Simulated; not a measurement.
Name a neutral molecule of Al, C, F, N, S and H with HOMO energy (ωB97M-V/def2-TZVPP) between -9.55 and -9.25 eV and HOMO–LUMO gap (PBE0/def2-TZVPP) between 6.25 and 6.55 eV (PBE0-D4/def2-TZVP geometry).

`[F][Al]1[NH]C[S]1` (-9.34 eV, 6.42 eV). Other molecules can fit too; these were computed, each in one conformer that needn't be the lowest.

Wall-clock time of a run on this molecule: PBE0-D4/def2-TZVP vibrational analysis, 2.7 min. It ran on 2 threads of Arm Neoverse V2. Shared host; development build.
